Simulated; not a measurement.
Reactions of C₃H₉BS, SMILES `CBCSC`.

Computed with an electronic-structure code on PBE0-D4/def2-TZVP structures; ΔE is electronic, products minus reactants. CCSD(T)/CBS is the MP2 limit (def2-TZVPP, def2-QZVPP) plus CCSD(T) − MP2 in def2-TZVPP, frozen cores. This one scheme is used for every species. Functionals use def2-TZVPP. For Se outer-core shells are correlated without core-valence functions, which leaves a few kJ/mol of doubt a bond. Scalar relativity is left out up to krypton. Each species was taken in one conformer, which may not be the lowest. Close contacts that the SMILES don't draw, and that count in the energies: S···B 2.15 Å in `CBCS`.

```
                                         reaction  B2PLYP (kJ/mol)  HF/CBS(def2) (kJ/mol)
        `CBCSC` + `OC=[Se]` → `CBOC=[Se]` + `CSC`             -121                   -127
                    `CBCSC` + NH₃ → `CBN` + `CSC`             -139                   -140
                    `CBCSC` + H₂S → `CBS` + `CSC`              -93                    -89
  `CBCSC` + `[SiH3]BCl` → `CBB([SiH3])Cl` + `CSC`               13                     16
`CBCSC` + `CO[SiH](O)F` → `CO[SiH](F)OC` + `CBCS`               36                     52
```

Problem. Give the CCSD(T)/CBS values in the same order. (Estimate.)

Solution. The program gave: -118, -130, -88, 15, 38 kJ/mol.

Largest T1 diagnostic: 0.017, for `CBOC=[Se]`.

Wall-clock times of runs on species here (3 to 14 atoms): PBE0-D4/def2-TZVPP single point (13 runs), 0.25 to 6.5 s each on 2 to 4 threads, plus one NVIDIA H100 GPU for one of the runs; PBE0-D4/def2-TZVP vibrational analysis (10 runs), 2.9 s to 3.9 min each on 2 to 4 threads. They ran on various AMD EPYC, Arm Neoverse and Intel Xeon processors (where recorded). Some hosts and some GPUs were shared, and the program was a development build.
